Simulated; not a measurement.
The numbers below are computed, except where a source is named.
All-electron atom: Fl I in [Rn] 5f14 6d10 7s2 7p2 (a chosen configuration; the ground configuration is not known). Code: a radial shooting solver on a logarithmic mesh with Libxc functionals. Model: Dirac Kohn-Sham, HCTH/407, spin-unpolarised, spherical densities, finite nucleus; open shells fill j = l - 1/2 first; Fermi nuclear charge, rms radius 6.1 fm (estimated from 0.836 A^(1/3) + 0.57 fm).

Radial electron density D(r) = 4 pi r^2 rho(r):

```
   r/bohr * D(r) (the largest magnitude, 237, reaches the edge; | marks zero)
0.0008552 |                *
 0.001187 |                      *
 0.001661 |                             *
 0.002306 |                                     *
 0.003227 |                                            *
  0.00448 |                                                *
 0.006219 |                                                *
 0.008702 |                                            *
  0.01208 |                                        *
   0.0169 |                                          *
  0.02347 |                                                  *
  0.03284 |                                                    *
  0.04558 |                                             *
  0.06328 |                                               *
  0.08855 |                                                      *
   0.1229 |                                          *
    0.172 |                                        *
   0.2388 |                                       *
   0.3341 |                    *
   0.4638 |                 *
   0.6439 |             *
    0.901 |      *
    1.251 |   *
     1.75 | *
     2.43 |*
      3.4 *
     4.72 *
    6.552 *
    9.169 *
```

D(r) has 5 maxima, at r = 0.00530, 0.0298, 0.0864, 0.205, 0.471 bohr, and minima at 0.0131, 0.0522, 0.149, 0.398 bohr, inside which lie 2.29, 10.47, 30.26, 63.55 electrons.

The calculation behind this needed 0.24 s (wall time) on one thread (processor not recorded).
